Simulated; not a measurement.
Reactions of C$_{2}$H$_{8}$BFSi (`CB([SiH3])CF`).

Isolated molecules relaxed with PBE0-D4/def2-TZVP; ΔE leaves out vibrations. CCSD(T)/CBS is the MP2 limit (def2-TZVPP, def2-QZVPP) plus CCSD(T) − MP2 in def2-TZVPP, frozen cores. This one scheme is used for every species. def2 core potentials past Kr. For Br, In, Sn outer-core shells are correlated without core-valence functions, which leaves a few kJ/mol of doubt a bond. Scalar relativity is left out up to krypton. Each species was taken in one conformer, which may not be the lowest.

(1) Order these by ΔE at CCSD(T)/CBS, lowest first. (Estimate.)
A. `CB([SiH3])CF` + H–F → `CB(F)[SiH3]` + fluoromethane
B. `CB([SiH3])CF` + HBr → `CB(Br)CF` + SiH₄
C. `CB([SiH3])CF` + `C[SiH](F)CCl` → `CB(C)[SiH3]` + `FC[SiH](F)CCl`
D. `CB([SiH3])CF` + `C=C[SiH](C)O` → `CBCF` + `C=C[SiH](C)O[SiH3]`
E. `CB([SiH3])CF` + `[SnH4]` → `C[B]([SiH3])[SnH3]` + fluoromethane
F. `CB([SiH3])CF` + `[NH2][In]([OH])[Br]` → `OB([SiH3])CF` + `[CH3][In]([NH2])[Br]`

Largest T1 diagnostic: 0.014, for `C[B]([SiH3])[SnH3]`.

## Answers

(1) A (-132.7 kJ/mol), D (-123.0 kJ/mol), B (-114.1 kJ/mol), F (-93.6 kJ/mol), E (+1.7 kJ/mol), C (+27.4 kJ/mol).

Wall times of runs on species here: PBE0-D4/def2-TZVP vibrational analysis (13 runs), 1.2 s to 7.6 min each. They ran on 2 to 4 threads of various AMD EPYC, Arm Neoverse and Intel Xeon processors (where recorded), plus one NVIDIA H100 GPU for 2 of the runs. Some shared hosts and GPUs; development build.
